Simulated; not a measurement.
The gradient vanishes at this geometry of H6S2Si2.

```xyz
10

Si     1.6762     0.5440     0.3635
S      0.7797    -1.3735     0.0143
Si    -1.2675    -0.8037     0.1712
S     -1.8100     0.8511    -1.0633
H      1.7631     1.3360    -0.8863
H      0.8949     1.2937     1.3794
H      3.0419     0.2653     0.8709
H     -1.6042    -0.3368     1.5370
H     -2.0269    -2.0281    -0.1756
H     -1.4473     0.2520    -2.2109
```
Charge 0, spin multiplicity 1.

Problem. Is this stationary point a minimum or a saddle point for PBE0/def2-TZVP, restricted? Give the evidence from the Hessian.

Solution. Minimum. Vibrational wavenumbers (cm⁻¹): 57, 108, 127, 180, 255, 466, 486, 523, 543, 622, 628, 679, 782, 854, 920, 930, 937, 947, 2230, 2237, 2245, 2248, 2249, 2706.
